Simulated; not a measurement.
Ideal-gas functions of FH$_{2}$InO (`[OH][InH][F]`) at 600 K and 1 bar, from a frequency run at PBE0-D4/def2-TZVP.

Molar mass 151.83 g/mol, point group Cs (symmetry number 1), electronic degeneracy 1, moments of inertia 40.659, 91.647, 132.306 u Å². Harmonic wavenumbers (cm⁻¹, unscaled): 151, 308, 403, 412, 600, 623, 808, 1901, 3893.

Use S(trans) = R[1.5 ln M + 2.5 ln T − 1.1517]; rotational temperatures θ = 24.2544 K / I; S(rot) = R[ln(√π/σ · √(T³/θAθBθC)) + 1.5]; for each mode x = 1.438777 ν̃/T, S = R[x/(eˣ − 1) − ln(1 − e⁻ˣ)] and H = RT x/(eˣ − 1); 1 cm⁻¹ = 0.0119627 kJ/mol; R = 8.31446 J/(mol·K).

**Question.** By hand: the entropy, in J/(mol·K).

**Answer.** Translation 186.0. Rotation: θ = 0.5965, 0.2647, 0.1833 K, giving 111.7. Vibration, mode by mode: 16.81, 11.02, 8.91, 8.75, 5.97, 5.71, 4.00, 0.49, 0.01, in all 61.7. Electronic 0.0. Sum 359.4 J/(mol·K).

**Question.** By hand: H − E and G − E in kJ/mol, counted from the electronic energy.

**Answer.** Zero-point energy ½ × 9099 × 0.0119627 = 54.4; thermal vibration 19.7; translation, rotation and pV give 4 RT = 20.0. H − E = 94.1 kJ/mol, and G − E = 94.1 − 600 × 359.4/1000 = -121.5 kJ/mol.

Vibration gives 17 % of the entropy. The sum counts one conformer and one mirror image; others add a mixing term.

Wall times of runs on this molecule (5 atoms): PBE0-D4/def2-TZVP relaxation, 12 s; PBE0-D4/def2-TZVP vibrational analysis, 27 s. They ran on 2 threads (processor not recorded). The program was a development build.
